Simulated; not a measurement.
All-electron atom: Db in [Rn] 5f14 6d3 7s2. Method: Dirac Kohn-Sham, B86b exchange with PBE correlation, spin-unpolarised, spherical densities, point nucleus; open shells fill j = l - 1/2 first; computed with a radial shooting solver on a logarithmic mesh with Libxc functionals.

Normalised radial functions P(r) = r R(r) (large component), r in bohr:

```
   r/bohr * 6s1/2, o 6d3/2, + 6d5/2 (the largest magnitude, 1.15, reaches the edge; | marks zero, & curves that meet)
  0.00115                             &  *
 0.001485                             &  *
 0.001918                             &  *
 0.002458                             &   *
 0.003176                             &   *
  0.00407                             &   *
 0.005257                             &   *
 0.006736                             &  *
 0.008702                             & *
  0.01124                             &
   0.0144                           * &
  0.01861                         *   +o
  0.02384                        *    |&
   0.0308                       *     |+o
  0.03947                         *   | &
  0.05099                             * +o
  0.06586                             |  & *
   0.0844                             |  &    *
    0.109                             |o+  *
   0.1397                           *&|
   0.1805                   *     o+  |
   0.2313                    *   o+   |
   0.2987                           & |  *
   0.3859                             | +o          *
   0.4945                             |     +o    *
   0.6388                        *    |    &
   0.8186       *                    o|+
    1.057  *                  o +     |
    1.355        *      o +           |
     1.75             o+   *          |
    2.261              o+         *   |
    2.897                 &          *|
    3.743                    +o       *
    4.796                       +o    *
    6.195                          +o *
    7.939                           +o*
    10.26                            +&
```

6s1/2: eigenvalue -82.850 eV, 5 radial nodes at r = 0.0118, 0.0505, 0.131, 0.285, 0.602 bohr, <r> = 1.11 bohr, 90 % of the charge inside 1.58 bohr. 6d3/2: eigenvalue -3.202 eV, 3 radial nodes at r = 0.126, 0.328, 0.801 bohr, <r> = 2.47 bohr, 90 % of the charge inside 3.97 bohr. 6d5/2 (empty): eigenvalue -2.139 eV, 3 radial nodes at r = 0.132, 0.341, 0.836 bohr, <r> = 2.77 bohr, 90 % of the charge inside 4.53 bohr.

The calculation behind this took 0.43 s of wall time on one thread (processor not recorded).
